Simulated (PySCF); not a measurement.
Structure problem from calculated spectra and properties.

Formula: C3H3F3O2.

| Item | Value |
| --- | --- |
| XPS | C1s 292.5, C1s 295.7, C1s 298.7, O1s 538.6, O1s 540.7, F1s 694.3 (×3) eV [ΔSCF SCAN, pcX-2 on the ionised atom, pcseg-1 elsewhere, spin-free X2C] |
| UV, strongest line | among the 10 lowest singlet transitions: S3 at 8.61 eV (144 nm, f = 0.151) [TDDFT CAM-B3LYP/def2-SVPD] |
| Polarisability | 46.4 au [CAM-B3LYP/def2-SVPD] |
| Rotational structure | rotational constants A, B, C: 3.802, 1.418, 1.286 GHz [PBE0-D3(BJ)/def2-SVP] |
| 13C NMR | chemical shifts (computed TMS as zero) by class: 167.8 (1 C), 128.8 (1 C), 42.3 (1 C) ppm [GIAO PBE0/pcSseg-1] |
| Dipole | 1.79 D [CAM-B3LYP/def2-SVPD] |
| Couplings | largest of the computed one-bond spin–spin couplings (means over like bonds): 19F–13C -344.4 (×3), 13C–1H +139.1 (×2), 17O–1H -75.8, 13C–13C +63.8, 13C–13C +62.2, 17O–13C +32.9, 17O–13C +30.2 Hz [B3LYP/pcJ-1, spin–dipole term left out for some pairs] |
| NMR, other nuclei | isotropic shieldings of nuclei other than C and H, by class: -131 (1 O), 119 (1 O), 253 (3 F) ppm [GIAO PBE0/pcSseg-1] |
| Valence photoelectron | vertical ionisation energy: 11.47 eV [ΔSCF CAM-B3LYP/def2-SVPD] |

Electronic properties: PySCF, gas phase, density fitting. Levels stand in brackets. Geometry: PBE0-D3(BJ)/def2-SVP, one conformer, isolated molecule. Each NMR value is the plain mean over a class of atoms that symmetry, rotation or inversion makes alike.

Problem. What is the compound? Reason from the data.

Solution. Numbering: `[O:1]=[C:2]([OH:3])[CH2:4][C:5]([F:6])([F:7])[F:8]`. Its formula, C3H3F3O2, gives 1 degree of unsaturation: 0 rings and 1 π bond in the structure found. 3 carbons fall into 3 classes; from least to most shielded: carboxylic acid carbon [C2] (167.8 ppm), CF3 carbon [C5] (128.8 ppm), sp3 carbon next to a carbonyl [C4] (42.3 ppm). The other shieldings belong to: -131 ppm, acid carbonyl oxygen [O1]; 119 ppm, acid hydroxyl oxygen [O3]; 253 ppm, fluorine of a CF3 group [F6/F7/F8]. The couplings run between: -344.4 Hz, fluorine of a CF3 group [F6] and CF3 carbon [C5] (with 2 like pairs); +139.1 Hz, sp3 carbon next to a carbonyl [C4] and its hydrogen (with 1 like pair); -75.8 Hz, acid hydroxyl oxygen [O3] and its hydrogen; +63.8 Hz, sp3 carbon next to a carbonyl [C4] and CF3 carbon [C5]; +62.2 Hz, carboxylic acid carbon [C2] and sp3 carbon next to a carbonyl [C4]; +32.9 Hz, acid hydroxyl oxygen [O3] and carboxylic acid carbon [C2]; +30.2 Hz, acid carbonyl oxygen [O1] and carboxylic acid carbon [C2]. The core levels belong to: C1s 292.5 eV, sp3 carbon next to a carbonyl [C4]; C1s 295.7 eV, carboxylic acid carbon [C2]; C1s 298.7 eV, CF3 carbon [C5]; O1s 538.6 eV, acid carbonyl oxygen [O1]; O1s 540.7 eV, acid hydroxyl oxygen [O3]; F1s 694.3 eV, fluorine of a CF3 group [F6/F7/F8]. One atom of each topological class was ionised and stands for its class. The first electron is taken from the HOMO, whose largest Löwdin shares are 0.68 on the acid carbonyl oxygen, 0.11 on the acid hydroxyl oxygen, 0.09 on the carboxylic acid carbon and 0.08 on the sp3 carbon next to a carbonyl. The optimised geometry has point group C1 and is an asymmetric top. Structure: `O=C(O)CC(F)(F)F` (CF3CH2CO2H). Computed isomers that give other values at the same levels: `COC(=O)C(F)(F)F` (13C chemical shifts (computed TMS as zero) by class: 164.0 (1 C), 119.4 (1 C), 53.4 (1 C) ppm). The assignments are read from this structure; whether some other isomer fits the data as well wasn't checked.

The values belong to the conformer `[O:1]=[C:2]([OH:3])[CH2:4][C:5]([F:6])([F:7])[F:8]`: O1–C2–C4–C5 122°, C2–C4–C5–F6 -170°, H–O3–C2–O1 -2°.

Time and hardware: 6 timed runs behind this (inputs of 11 atoms) needed 14 s to 2.2 min of wall time each (median 48 s), on one thread (processor not recorded). For example: PBE0/pcSseg-1 NMR shielding (2 runs), 14 s each; B3LYP/pcJ-1 indirect spin-spin coupling, 50 s; PBE0-D3(BJ)/def2-SVP geometry optimisation, 50 s; TDDFT CAM-B3LYP/def2-SVPD, 2.2 min. Each time covers all that its run computed.
